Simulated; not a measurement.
Reactions of H5O3ScSi (`[OH][Sc]([OH])[O][SiH3]`).

Gas-phase electronic energies from the program, PBE0-D4/def2-TZVP geometries. CBS: MP2 limit from def2 TZ/QZ plus the TZ coupled-cluster correction, frozen cores. This one scheme is used for every species. DFT in def2-TZVPP. For Sc, Se outer-core shells are correlated without core-valence functions, which leaves a few kJ/mol of doubt a bond. Scalar relativity is left out up to krypton. Each species was taken in one conformer, which may not be the lowest.

```tsv
reaction	CCSD(T)/CBS(def2) (kcal/mol)
`[OH][Sc]([OH])[O][SiH3]` + `[AlH2][SeH]` → `[AlH2][Se][SiH3]` + `[OH][Sc]([OH])[OH]`	12.0
`[OH][Sc]([OH])[O][SiH3]` + `O[SiH]` → `[SiH]O[SiH3]` + `[OH][Sc]([OH])[OH]`	5.4
`[OH][Sc]([OH])[O][SiH3]` + `NC=O` → `O=CN[SiH3]` + `[OH][Sc]([OH])[OH]`	15.3
`[OH][Sc]([OH])[O][SiH3]` + `B[Si](O)(F)Cl` → `B[Si](F)(Cl)O[SiH3]` + `[OH][Sc]([OH])[OH]`	?
`[OH][Sc]([OH])[O][SiH3]` + `NBS` → `[SiH3]NBS` + `[OH][Sc]([OH])[OH]`	?
`[OH][Sc]([OH])[O][SiH3]` + `[SiH3][NH][AlH][Cl]` → `[SiH3][N]([SiH3])[AlH][Cl]` + `[OH][Sc]([OH])[OH]`	14.3
```

Q: Fill in the missing values. (Estimate.)

A: Computed: `[OH][Sc]([OH])[O][SiH3]` + `B[Si](O)(F)Cl` → `B[Si](F)(Cl)O[SiH3]` + `[OH][Sc]([OH])[OH]`: +3.1 kcal/mol; `[OH][Sc]([OH])[O][SiH3]` + `NBS` → `[SiH3]NBS` + `[OH][Sc]([OH])[OH]`: +17.3 kcal/mol.

Largest T1 diagnostic: 0.016, for `[OH][Sc]([OH])[OH]`.

Wall-clock times of runs on species here: PBE0-D4/def2-TZVP vibrational analysis (13 runs), 6 s to 3.2 min each. They ran on 2 to 4 threads of various AMD EPYC and Arm Neoverse processors (where recorded), plus one NVIDIA H100 GPU for one of the runs. Some shared hosts and GPUs; development build.
